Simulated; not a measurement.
C3H5N, SMILES `[CH2]C([CH2])=N` (charge 0, multiplicity 3).

Z-matrix (Å, degrees):
```
C
N 1 1.3472
H 2 1.0227 1 109.32
C 1 1.4142 2 116.63 3 -179.99
H 4 1.0796 1 119.28 2 0.01
H 4 1.0806 5 119.32 1 -179.99
C 1 1.4159 2 122.25 3 0.01
H 7 1.0814 1 121.48 2 -179.99
H 7 1.0815 8 118.00 1 -179.99
```
Charge 0, spin multiplicity 3.

Frozen-core energies in 6-31g from the program at a geometry from B3LYP-D3(BJ)/def2-TZVP; the HF reference has <S^2> = 2.21 and the T1 diagnostic is 0.023.

| level | energy (Ha) |
|---|---|
| HF | -170.82908 |
| MP2 | -171.13615 |
| CCSD | -171.18685 |

Q: Estimate the energies of CCSD(T) and CCSDT(Q), and give each level's difference from CCSDT(Q).

A: 
```tsv
level	energy (Ha)	difference from CCSDT(Q) (mHa)
MP2	-171.13615	61.65
CCSD	-171.18685	10.95
CCSD(T)	-171.19585	1.95
CCSDT(Q)	-171.19780	0.00
```
